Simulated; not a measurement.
`C[Si](C)(F)F` → `F[Si]F` + `CC` at 298.15 K and 1 bar (silylene formation by 1,1-elimination).

Gas-phase electronic energies from the program, PBE0-D4/def2-TZVP geometries. CCSD(T)/CBS adds triple-zeta CCSD(T) − MP2 to the extrapolated MP2 energy (def2 sets, frozen cores). This one scheme is used for every species.

```tsv
species	CCSD(T)/CBS energy (Eh)	H − E (kJ/mol)	S (J/(mol·K))
`C[Si](C)(F)F`	-568.55831	230.9	337.9
`F[Si]F`	-488.75686	23.6	256.9
`CC`	-79.71954	207.7	227.7
```

H − E and S are ideal-gas, rigid-rotor, harmonic terms from PBE0-D4/def2-TZVP. 1 Eh = 2625.50 kJ/mol, R = 8.31446 J/(mol·K).

By hand: ΔE, ΔH, ΔS and ΔG.

ΔE = (-488.75686) + (-79.71954) − (-568.55831) = 0.08191 Eh = 215.1 kJ/mol. Δ(H − E) = 23.6 + 207.7 − 230.9 = 0.4, so ΔH = 215.5 kJ/mol. ΔS = 256.9 + 227.7 − 337.9 = 146.7 J/(mol·K). ΔG = 215.5 − 298.15 × (146.7)/1000 = 171.8 kJ/mol.

By hand: the equilibrium constant, and the temperature at which ΔG would vanish if ΔH and ΔS stayed fixed.

log₁₀ K = −ΔG/(RT ln 10) = -30.1. ΔG = 0 at ΔH/ΔS = 1469 K.

The number of gas molecules changes by +1, which sets the sign of ΔS. A doubt of 5 kJ/mol in ΔE shifts log₁₀ K by 0.9 here. These are equilibria of isolated gas molecules and say nothing of rates. Largest T1 diagnostic: 0.015 (customary marks: 0.02 for closed shells, 0.045 for open ones).

Wall times of runs on species here (3 to 11 atoms): PBE0-D4/def2-TZVP relaxation (3 runs), 2.7 to 18 s each; PBE0-D4/def2-TZVP vibrational analysis (3 runs), 4.3 s to 2 min each. They ran on 2 to 4 threads of Arm Neoverse V2 (where recorded). Some hosts were shared with other jobs. The program was a development build.
